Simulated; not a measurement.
Input for the program: U-CCSD(T)/def2-TZVPP on H6InN (SMILES N.[InH3]), a point of a bond scan (R = 4.702 Å). Elements past Kr take the def2 small-core potentials; no spin–orbit coupling. The run froze 10 orbitals, filled d shells among them.

Input:
```yaml
crystal:
  periodic: [false, false, false]
  atoms:
    - {symbol: In, position_ang: [-0.31955275, -0.04954558, 0.23611155]}
    - {symbol: H, position_ang: [2.00097578, -2.08261839, 3.78383266]}
    - {symbol: H, position_ang: [-0.72353603, 1.64023886, 0.35273930]}
    - {symbol: H, position_ang: [-1.21100691, -1.05393768, -0.87234772]}
    - {symbol: N, position_ang: [1.61916781, 0.25104651, -1.19637280]}
    - {symbol: H, position_ang: [1.35600044, 0.69551979, -2.06912962]}
    - {symbol: H, position_ang: [2.04781425, -0.64205645, -1.41350722]}
    - {symbol: H, position_ang: [2.31473594, 0.83317866, -0.74269321]}
basis:
  gaussian:
    orbitals: def2-TZVPP
correlation: {method: ccsd_t, electrons: outside_noble_gas}
scf: {omitted_lower_state_checks: [cluster_reference]}
magnetization: {spin_polarized: true, initial_magnetization: 0}
```

The log:

```
WARN dft: RAYON_NUM_THREADS=1 ignored (pool sized by the plan → 1); use --threads N
Functional definition: HF
these checks for a lower state are left out or cut short: cluster_reference
integrals: 0.75 GiB planned
1117 factors; integrals over basis functions are off by at most 9.8e-4 eV
mean field: 0.55 GiB planned
mean field evaluation 1: about -6717.1275 eV, gradient 2.1e1 eV
mean field evaluation 2: about -6717.1271 eV, gradient 2.1e1 eV
mean field evaluation 4: about -6720.2137 eV, gradient 4.4e0 eV
mean field evaluation 8: about -6720.4052 eV, gradient 2.0e-3 eV
mean field evaluation 16: about -6720.4052 eV, gradient 4.1e-4 eV
mean field evaluation 32: about -6723.0592 eV, gradient 2.1e-6 eV
mean field evaluation 64: about -6722.2019 eV, gradient 5.9e0 eV
mean field -6723.05917243 eV, -247.0678675336 hartree, gradient 4.8e-6 eV, S^2 0.997124; 7 other end points of the search recorded, 0 dependent functions left out
10 core orbitals not correlated, not the lowest: weight in the atoms' cores, before any rotation towards them, 0.988 or more for the frozen orbitals, at most 0.007 for the correlated occupied ones
reference -6723.05917243 eV, -247.0678675336 hartree; 7, 7 occupied and 148, 148 virtual orbitals, 1117 factors
second order -8.24012483 eV of doubles, -0.00000000 eV of singles
coupled cluster: 1.84 GiB planned
cycle   1  -8.71830687 eV  change   -4.8e-1 eV  update   6.3e-2
cycle   2  -8.99319769 eV  change   -2.7e-1 eV  update   2.3e-2
cycle   3  -9.02153647 eV  change   -2.8e-2 eV  update   8.4e-3
cycle   4  -9.01964418 eV  change    1.9e-3 eV  update   3.5e-3
cycle   5  -9.01990356 eV  change   -2.6e-4 eV  update   1.7e-3
cycle   6  -9.01981362 eV  change    9.0e-5 eV  update   1.1e-3
cycle   7  -9.01986489 eV  change   -5.1e-5 eV  update   8.5e-4
cycle   8  -9.02008969 eV  change   -2.2e-4 eV  update   7.2e-4
cycle   9  -9.02019994 eV  change   -1.1e-4 eV  update   6.5e-4
cycle  10  -9.02035774 eV  change   -1.6e-4 eV  update   5.6e-4
cycle  11  -9.02063049 eV  change   -2.7e-4 eV  update   4.3e-4
cycle  12  -9.02066471 eV  change   -3.4e-5 eV  update   2.6e-4
cycle  13  -9.02070010 eV  change   -3.5e-5 eV  update   1.1e-4
cycle  14  -9.02064649 eV  change    5.4e-5 eV  update   5.4e-5
cycle  15  -9.02063338 eV  change    1.3e-5 eV  update   3.0e-5
cycle  16  -9.02063350 eV  change   -1.3e-7 eV  update   1.8e-5
cycle  17  -9.02063678 eV  change   -3.3e-6 eV  update   1.0e-5
coupled cluster: 1.85 GiB planned
perturbative correction -0.26576970 eV, -0.0097668565 hartree
Total energy: -6732.34557892 eV, -247.4091366775 hartree
Checks for a lower state left out: cluster_reference
```

The run converged. Its determinant has ⟨S²⟩ = 1.00, a mixture of spin states.

Cost: around 60 core-seconds (rough).
